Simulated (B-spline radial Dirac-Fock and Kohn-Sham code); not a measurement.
# Bk⁵⁴⁺: scattering cross sections and density moments

System: the Bk⁵⁴⁺ ion in the configuration 1s2 2s2 2p6 3s2 3p6 3d10 4s2 4p6 4d7.

Calculated with a radial B-spline solver, using configuration-average Dirac-Fock orbitals.

- Sum of ⟨r⟩: 7.109 bohr
- Sum of ⟨r²⟩: 1.804 bohr²
- Sum of ⟨1/r⟩: 763.29 per bohr
- Langevin diamagnetic susceptibility: -1.43 × 10⁻⁶ cm³/mol
- Lamb shielding (α²/3)Σ⟨1/r⟩: 13550 ppm

Coherent scattering is the Thomson cross section weighted by f₀², without anomalous dispersion; incoherent scattering is Klein-Nishina weighted by S. The Lamb formula is the non-relativistic shielding expression. Electron correlation is left out. A dash stands where the photon energy is too low for the impulse approximation behind that column.

```csv
hν (keV),coherent (b),incoherent (b),incoherent per electron (b)
1,1228,–,–
8.0478,1087,–,–
10,1022,–,–
17.4793,758.8,4.451,0.104
20,680.9,5.241,0.122
50,248.9,11.31,0.263
200,28.31,14.50,0.337
500,5.483,11.65,0.271
```

Incoherent scattering overtakes coherent scattering between 200 and 500 keV.
